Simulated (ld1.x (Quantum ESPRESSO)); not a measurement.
**Building the PAW potential for Np (Z = 93) (PBE, scalar-relativistic).**

```json
{"Element": "neptunium (Np)", "Generator": "ld1.x (Quantum ESPRESSO) 7.5", "Type": "PAW", "Functional": "PBE", "Relativity": "scalar-relativistic", "Frozen core": "[Xe] 4f14 5d10", "Valence charge": "15", "Reference configuration": "5f3.5 6s2 6p6 6d1.5 7s2 7p0", "Partial waves": "6s (bound): rcut 2.05, rcutus 2.35 bohr; 7s (bound): rcut 2.05, rcutus 2.35 bohr; 6p (bound): rcut 2.30, rcutus 2.75 bohr; 7p (bound, empty): rcut 2.30, rcutus 2.75 bohr; 6d (bound): rcut 2.95, rcutus 3.90 bohr; 6d channel at 0.15 Ry: rcut 2.95, rcutus 3.90 bohr; 5f (bound): rcut 1.30, rcutus 1.65 bohr; 5f channel at 2 Ry: rcut 1.30, rcutus 1.65 bohr", "Local potential": "all-electron potential smoothed inside 1.55 bohr (lloc = -2)", "Core correction": "a·sin(br)/r model core, default radius (core density twice the valence density)", "Augmentation charge": "PSQ, radius 1.00 bohr"}
```

All-electron outer shells of the reference configuration (PBE, scalar-relativistic, ld1.x):

```tsv
shell	level (eV)	outermost node (bohr)	outermost maximum (bohr)
5p	-219.66	0.40	0.69
5d	-106.83	0.42	0.78
6s	-51.40	0.76	1.31
6p	-25.07	0.87	1.58
5f	-5.85	0.43	1.00
7s	-4.50	1.70	3.38
6d	-2.67	1.04	2.29
7p	-1.18	2.15	4.79
```

(1) Is the overlap operator S = 1 + Σ q|β⟩⟨β| positive definite (Bessel basis up to 400 Ry)?

(2) Tests: 5f4 6s2 6p6 6d1 7s2 7p0; 5f4 6s2 6p6 6d1 7s1 7p0; 5f4 6s2 6p6 6d1 7s0 7p0; 5f3 6s2 6p6 6d0 7s0 7p0; 5f4 6s2 6p6 6d2 7s0 7p0; 5f4 6s2 6p6 6d0 7s2 7p1; 5f4 6s2 6p6 6d0 7s2 7p0. Which has the largest error in its energy relative to the reference configuration, and how large is it?

Results:

(1) No: its lowest eigenvalue is -1.289, in the s channel, so the generalised eigenproblem breaks down once the basis is large enough.

(2) 5f4 6s2 6p6 6d1 7s0 7p0, with -39 meV (all-electron minus pseudo) on +17.75 eV.

The ghost test of this file was not conclusive. Its overlap operator is not positive definite in a basis up to 400 Ry (lowest eigenvalue s -1.29, p -0.02), so the file is unfit for use: the generalised eigenproblem breaks down once the basis is large enough, and its test numbers describe a broken file.

Cost: the run behind this took 3.3 s (wall time) on one thread (processor not recorded).
